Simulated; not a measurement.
Species: Pt47+. Configuration: [Ar] 3d10 4s2 4p1. All-electron calculation, Dirac Kohn-Sham, RPBE, spin-unpolarised, spherical densities, finite nucleus; open shells are shared between the two j in proportion to 2j + 1; Fermi nuclear charge, rms radius 5.427 fm. Program: a radial shooting solver on a logarithmic mesh with Libxc functionals.

Normalised radial functions P(r) = r R(r) (large component), r in bohr:

r           4p3/2
0.000816   0.0028
0.00117    0.0055
0.001663   0.0106
0.002384   0.0206
0.003417   0.0394
0.004897   0.0741
0.007019   0.1357
0.01006    0.2390
0.01431    0.3937
0.0205     0.6029
0.02939    0.8067
0.04212    0.8504
0.06038    0.4997
0.08585   -0.3101
0.1231    -1.1349
0.1764    -0.8911
0.2528     0.7200
0.3624     1.9262
0.5152     1.3081
0.7385     0.2948
1.059      0.0164

4p3/2: eigenvalue -2444.2 eV, 2 radial nodes at r = 0.0763, 0.220 bohr, <r> = 0.380 bohr, 90 % of the charge inside 0.542 bohr.

Time and hardware: the calculation behind this took 0.08 s of wall time on one thread (processor not recorded).
